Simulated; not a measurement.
CH7GaN2, singlet: at the start structure of a reaction step.

Input (in.yaml):

```yaml
crystal:
  periodic: [false, false, false]
  atoms:
    - {symbol: Ga, position_ang: [0.099481, -0.054047, -0.143788]}
    - {symbol: N, position_ang: [1.805964, -0.661846, 0.062683]}
    - {symbol: N, position_ang: [-0.512911, 0.020041, -1.858358]}
    - {symbol: H, position_ang: [-0.007465, -0.332190, -2.652723]}
    - {symbol: C, position_ang: [-1.001824, 0.483406, 1.382098]}
    - {symbol: H, position_ang: [2.435549, -0.830181, -0.702900]}
    - {symbol: H, position_ang: [2.297399, -0.615687, 0.938235]}
    - {symbol: H, position_ang: [-1.472140, 0.212984, -2.087645]}
    - {symbol: H, position_ang: [-2.051048, 0.579660, 1.099438]}
    - {symbol: H, position_ang: [-0.666167, 1.446048, 1.774274]}
    - {symbol: H, position_ang: [-0.926839, -0.248187, 2.188885]}
basis:
  gaussian: {orbitals: "def2-QZVPP.json"}
correlation: {method: mp2}
```

The basis file named in the input lies beside it (Basis Set Exchange, JSON).

Run by:

```bash
dft run in.yaml --threads 4 --pin off --events-out ev --progress --plain --max-ram 9574MiB
```

Output of the program:

```
Functional definition: HF
  name "HF"
  cite "Fock, Z. Phys. 61, 126 (1930) doi:10.1007/BF01340294"
  parent pbe
  exchange = exact_x
  correlation = 0
2852 factors; integrals over basis functions are off by at most 1.0e-3 eV
mean field evaluation 1: about -56437.0397 eV, gradient 5.6e1 eV
mean field evaluation 2: about -56437.1139 eV, gradient 5.6e1 eV
mean field evaluation 4: about -56443.2699 eV, gradient 4.6e0 eV
mean field evaluation 8: about -56443.3316 eV, gradient 4.5e-1 eV
mean field -56443.33209130 eV, -2074.2541956905 hartree, gradient 2.0e-6 eV, S^2 0.000000; 0 other end points of the search recorded, 0 dependent functions left out
12 core orbitals not correlated: weight in the atoms' cores, before any rotation towards them, 1.000 or more for the frozen orbitals, at most 0.000 for the correlated occupied ones
reference -56443.33209130 eV, -2074.2541956905 hartree; 17, 17 occupied and 441, 441 virtual orbitals, 2852 factors
second order -30.96410716 eV of doubles, -0.00000000 eV of singles
Total energy: -56474.29619845 eV, -2075.3921056403 hartree
```

The lines “mean field evaluation” count trial sets of orbitals through the whole run, from several starts and some on an approximate energy, so they need not fall steadily or lie above the final value.

Hardware: 4 CPU threads of an Arm Neoverse V2, shared host. Wall time 18 s; peak host memory 2.7 GiB.
